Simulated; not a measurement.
Cost and result up the ladder for Cr(C6H5iPr)(CO)3 (C12H12CrO3) (28 atoms). The state is a singlet with charge 0. Geometry: r2SCAN-D4/def2-SVP.

```xyz
28

C    -0.574    0.276    0.194
C    -1.641    0.335   -0.881
C    -2.892    1.021   -0.311
C    -1.181    1.003   -2.174
C    -0.649   -0.746    1.193
C     0.317   -0.830    2.215
C     1.373    0.121    2.288
C     1.452    1.131    1.309
C     0.476    1.221    0.277
C     2.836   -0.295   -0.663
C     0.779   -1.739   -1.176
C     2.262   -2.296    0.833
Cr    1.358   -0.807    0.281
O     3.773    0.049   -1.255
O     0.380   -2.315   -2.101
O     2.828   -3.241    1.198
H    -1.903   -0.713   -1.116
H    -3.705    1.017   -1.054
H    -2.674    2.069   -0.050
H    -3.257    0.517    0.597
H    -1.018    2.085   -2.036
H    -1.954    0.890   -2.950
H    -0.249    0.556   -2.553
H    -1.431   -1.507    1.121
H     0.278   -1.654    2.932
H     2.145    0.032    3.055
H     2.291    1.832    1.319
H     0.582    1.988   -0.492
```

The program on 2 threads of AMD EPYC 7R13 on a shared host and a share (18 GiB) of an NVIDIA H100 80GB HBM3. Times are rough, and most runs start from the orbitals of an earlier one. No level here is sound enough to serve as a yardstick. Binding counts from free atoms at the same level (C triplet, Cr septet, O triplet, H doublet; other spins of the atoms weren't run), without zero-point energy or a counterpoise term.

Single mean-field runs in def2-TZVP are fitted with def2-universal-jkfit. No other spin state of charge 0 was run. Another isomer (singlet) lies 0.35 eV lower at PBE0-D4/def2-TZVP; other spin states weren't run for this one.

Run but left out: MP2/def2-TZVP, CCSD(T)/def2-SVP (restricted singlet, unstable towards broken spin symmetry).

```tsv
level	functions	binding energy per atom (eV)	remarks
PBE0-D4/def2-SVP	301	4.98	restricted SCF unstable in HF
r2SCAN-D4/def2-TZVP	582	4.92	restricted SCF unstable in HF
PBE0-D4/def2-TZVP	582	4.91	restricted SCF unstable in HF
PBE-D4/def2-TZVP (with forces)	582	5.11	restricted SCF unstable in HF
PBE-D4/def2-SVP	301	5.18	restricted SCF unstable in HF
B97M-V/def2-TZVP	582	4.87	restricted SCF unstable in HF
```

Task: Estimate how long each takes.

Result: PBE-D4/def2-SVP 4.4 s; PBE0-D4/def2-TZVP 5.5 s; PBE-D4/def2-TZVP (with forces) 6 s; r2SCAN-D4/def2-TZVP 6 s; PBE0-D4/def2-SVP 6.5 s; B97M-V/def2-TZVP 11 s. On shared hardware such times vary by a factor of up to 3.
